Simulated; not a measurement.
Consider the silylene formation by 1,1-elimination: `N[SiH2]C(=O)[SeH]` → `O=C[SeH]` + `N[SiH]`.

Isolated molecules relaxed with PBE0-D4/def2-TZVP; ΔE leaves out vibrations. CCSD(T)/CBS adds triple-zeta CCSD(T) − MP2 to the extrapolated MP2 energy (def2 sets, frozen cores). This one scheme is used for every species. DFT in def2-TZVPP. B3LYP here is the variant with VWN-RPA as its local correlation; programs differ in this. For Se outer-core shells are correlated without core-valence functions, which leaves a few kJ/mol of doubt a bond. Scalar relativity is left out up to krypton. One conformer a species, not always the lowest.

CCSD(T)/CBS gives +162.2 kJ/mol.

(1) Another level gave +146.8 kJ/mol. Which?
A. PBE/def2-TZVPP
B. ωB97M-V/def2-TZVPP
C. r2SCAN/def2-TZVPP
D. B3LYP/def2-TZVPP

Largest T1 diagnostic among the species: 0.015.

## Answers

(1) A. PBE 146.8, ωB97M-V 152.6, r2SCAN 171.7, B3LYP 138.0 kJ/mol.

The D4 term adds +16.8 kJ/mol with B3LYP and +9.3 kJ/mol with PBE0; it sums over pairs of atoms, weighted by their polarisabilities, and B3LYP, whose exchange is more repulsive, gets the larger term. In def2-TZVPP, CCSD(T) changes the Hartree–Fock value by +11.7 kJ/mol (the triples alone add +4.0 kJ/mol) and MP2 changes it by +27.4 kJ/mol.

CCSD(T)/CBS has its own doubt, a few kJ/mol and more with outer-core shells, so smaller differences from it don't rank the levels.

Wall-clock times of runs on species here (5 to 10 atoms): PBE0-D4/def2-TZVPP single point (3 runs), 0.96 to 2.9 s each on 2 to 4 threads; PBE0-D4/def2-TZVP vibrational analysis (2 runs), 22 to 69 s each on 2 threads. They ran on various AMD EPYC, Arm Neoverse and Intel Xeon processors. The hosts were shared with other jobs. The program was a development build.
